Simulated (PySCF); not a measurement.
Species: Si(vinyl)3(NMeEt), C9H17NSi.
Cartesian coordinates in Å at the PBE0-D3(BJ)/def2-SVP level; atoms count from 1:
```
atom  x, y, z in Å
Si1    0.4868    0.2131    0.0705
C2     0.4613    0.2386    1.9426
C3     1.5664    0.3638    2.6870
H4    -0.5036    0.1945    2.4670
H5     2.5611    0.4306    2.2311
H6     1.5330    0.4091    3.7818
C7     2.2480    0.1506   -0.5668
C8     2.8832    1.1980   -1.1061
H9     2.7907   -0.8015   -0.4823
H10    2.3891    2.1707   -1.2154
H11    3.9198    1.1375   -1.4587
C12   -0.3123    1.7957   -0.5567
C13   -0.5494    2.8703    0.2056
H14   -0.6153    1.8415   -1.6128
H15   -0.2702    2.8911    1.2660
H16   -1.0287    3.7764   -0.1843
N17   -0.3395   -1.2154   -0.4943
C18   -0.3410   -1.5029   -1.9074
C19   -1.3718   -1.8783    0.2738
C20   -2.7725   -1.2984    0.1074
H21   -0.2746   -2.5924   -2.0882
H22   -1.2411   -1.1368   -2.4413
H23    0.5334   -1.0396   -2.3923
H24   -1.3808   -2.9501   -0.0041
H25   -1.0907   -1.8517    1.3392
H26   -3.5090   -1.8659    0.6978
H27   -2.8028   -0.2482    0.4394
H28   -3.0992   -1.3234   -0.9437
```

Method used: TDDFT B3LYP/def2-SVPD, vertical, gas phase, core orbitals frozen in the response (PySCF).

Frontier orbitals with the atoms that hold most of them (Löwdin shares over 4%, at most four atoms; ? is withheld):

```
orbital  ε (eV)                            atoms
 LUMO+2   -0.40  C13 32%, C12 28%, Si1 6%, C2 5%
 LUMO+1   -0.46   C3 20%, C8 19%, C2 17%, C7 16%
   LUMO   -0.64   C8 17%, C7 15%, C3 14%, C2 14%
   HOMO   -5.85                                ?
 HOMO-1   -7.52                                ?
 HOMO-2   -7.57   C7 22%, C8 22%, C2 16%, C3 14%
 HOMO-3   -7.69   C2 26%, C3 24%, C7 15%, C8 14%
```

Task: Give the leading atoms of the HOMO.

Result: N17 (bonded to 2 C and Si) 54%; C18 (bonded to N and 3 H) 9%; C19 (bonded to C, N and 2 H) 7%; Si1 (bonded to 3 C and N) 6%. By element: nitrogen 54%, carbon 16% or more, silicon 6%.

Task: Give the leading atoms of the HOMO-1.

Result: C12 (bonded to C, Si and H) 35%; C13 (bonded to C and 2 H) 34%; C7 (bonded to C, Si and H) 7%; Si1 (bonded to 3 C and N) 5%. By element: carbon 76% or more, silicon 5%.

Task: How does S1 compare with the orbital gap of 5.21 eV?

Result: S1 is at 4.37 eV (f = 0.0024), 0.84 eV below the gap, made of HOMO→LUMO (99%). 

Task: One configuration dominates each of S1 and S2. Which, and how do the shares of the two leading atoms of either orbital change from the occupied to the empty one?

Result: 
- S1 (4.37 eV, f 0.0024), HOMO→LUMO (99%): N17 54% → at most 14%, C18 9% → at most 14%, C8 at most 6% → 17%, C7 at most 6% → 15%
- S2 (4.56 eV, f 0.0004), HOMO→LUMO+1 (95%): N17 54% → at most 17%, C18 9% → at most 17%, C3 at most 6% → 20%, C8 at most 6% → 19%

Löwdin shares depend on the basis, the more so with diffuse functions.

One conformer stands for the species.

Timing: the TDDFT B3LYP/def2-SVPD run behind this (28 atoms in its input) took 57 s on 2 threads of AMD EPYC 9R45, with a peak memory of 2.2 GiB. The host was shared with other jobs, which can slow a run.
